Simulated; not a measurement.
C$_{3}$H$_{6}$NO, doublet, geometry from GFN2-xTB, with bond 8-1 at 1.4 times its length; CASSCF(5,5)/6-31G.

The program was given this input:
Input:
```yaml
crystal:
  periodic: [false, false, false]
  atoms:
    - {symbol: C, position_ang: [1.59427138, -0.65647026, 0.14436111]}
    - {symbol: N, position_ang: [0.22834769, -0.20589278, 0.01477774]}
    - {symbol: C, position_ang: [-0.76760643, -1.26149251, -0.15269759]}
    - {symbol: C, position_ang: [-0.07287074, 1.07088632, 0.04829097]}
    - {symbol: O, position_ang: [-1.11345090, 1.67642283, -0.03659651]}
    - {symbol: H, position_ang: [2.24939437, 0.20336616, 0.26325009]}
    - {symbol: H, position_ang: [1.69756788, -1.30888895, 1.01548051]}
    - {symbol: H, position_ang: [2.01562535, -1.43986414, -1.10114552]}
    - {symbol: H, position_ang: [-1.74842270, -0.80019566, -0.23848203]}
    - {symbol: H, position_ang: [-0.55450660, -1.83637236, -1.05612015]}
    - {symbol: H, position_ang: [-0.75286340, -1.92954632, 0.71075909]}
basis:
  gaussian:
    orbitals: 6-31G
hamiltonian:
  xc: hf
correlation: {active_space: {window: {electrons: 5, orbitals: 5}}}
magnetization: {spin_polarized: false, initial_magnetization: 1}
```

What the program printed (banner, timings and long lists left out):

```
Functional definition: HF
780 factors; integrals over basis functions are off by at most 2.2e-4 eV
mean field evaluation 1: about -6695.8184 eV, gradient 3.3e1 eV
mean field evaluation 2: about -6695.8280 eV, gradient 3.3e1 eV
mean field evaluation 4: about -6698.8684 eV, gradient 5.2e0 eV
mean field evaluation 8: about -6698.9626 eV, gradient 3.4e-1 eV
mean field -6698.96507316 eV, -246.1824257169 hartree, gradient 1.3e-6 eV, S^2 0.750000; 0 other end points of the search recorded, 0 dependent functions left out
reference -6698.96507316 eV, -246.1824257169 hartree; 20, 19 occupied and 37, 38 virtual orbitals, 780 factors
state -6700.72203604 eV, -246.2469929120 hartree
2 active orbitals were swapped for others, from the solution at -6700.44829009 eV, -246.2369329337 hartree to that at -6700.72203604 eV, -246.2469929120 hartree; typed "places" are swapped only where nearly empty or full, and so, without "given_window_search", are "orbital_numbers", "shells" and a window whose orbitals a file names under [Active]
2 active orbitals were swapped for others, from the solution at -6700.69393091 eV, -246.2459600675 hartree to that at -6700.72203604 eV, -246.2469929120 hartree; typed "places" are swapped only where nearly empty or full, and so, without "given_window_search", are "orbital_numbers", "shells" and a window whose orbitals a file names under [Active]
Total energy: -6700.72203604 eV, -246.2469929120 hartree
```
